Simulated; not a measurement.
Results of a calculation; reference values are marked as such.
Lu II, configuration [Xe] 4f14 6s2.

Level of theory: Dirac Kohn-Sham, LDA (Slater exchange, Perdew-Zunger correlation), spin-unpolarised, spherical densities, finite nucleus; Fermi nuclear charge, rms radius 5.37 fm (a radial shooting solver on a logarithmic mesh with Libxc functionals).

Energy parts (hartree):
total: -14570.1599
kinetic: 16231.7778
electron-nucleus: -36214.2248
Hartree: 5705.2139
exchange-correlation: -292.9268

Orbitals (lengths in bohr, moments of r in powers of bohr; r(90%) holds 90 % of the orbital's charge):
orbital,occ.,eigenvalue (hartree),r(90%),small-component weight
1s1/2,2,-2318.796,0.0351,7.10e-02
2s1/2,2,-394.8102,0.127,1.60e-02
2p1/2,2,-377.0493,0.112,1.61e-02
2p3/2,4,-336.0289,0.122,1.46e-02
3s1/2,2,-89.70088,0.312,5.20e-03
3p1/2,2,-81.80924,0.304,5.15e-03
3p3/2,4,-73.06254,0.324,4.74e-03
3d3/2,4,-59.59024,0.296,4.63e-03
3d5/2,6,-57.67869,0.302,4.52e-03
4s1/2,2,-18.09391,0.688,1.70e-03
4p1/2,2,-14.87865,0.707,1.61e-03
4p3/2,4,-12.88061,0.755,1.45e-03
4d3/2,4,-7.57773,0.814,1.26e-03
4d5/2,6,-7.21297,0.832,1.22e-03
4f5/2,6,-0.71952,1.23,7.78e-04
4f7/2,8,-0.66336,1.26,7.57e-04
5s1/2,2,-2.57372,1.69,3.49e-04
5p1/2,2,-1.67835,1.93,2.77e-04
5p3/2,4,-1.42005,2.09,2.37e-04
5d3/2,0,-0.35796,3.68,8.91e-05
5d5/2,0,-0.34146,3.80,8.31e-05
6s1/2,2,-0.41479,4.70,4.73e-05
6p1/2,0,-0.26279,5.81,3.13e-05
6p3/2,0,-0.23886,6.19,2.82e-05

The highest occupied level is 6s1/2 at -11.287 eV. The density falls to 0.001 e/bohr^3 at r = 4.61 bohr. Summed over all electrons, <r^2> = 56.09 bohr^2, which gives a Langevin (diamagnetic) susceptibility term of -44.4 x 10^-6 cm^3/mol.

Timing: the run behind this took 0.17 s of wall time on one thread (processor not recorded).
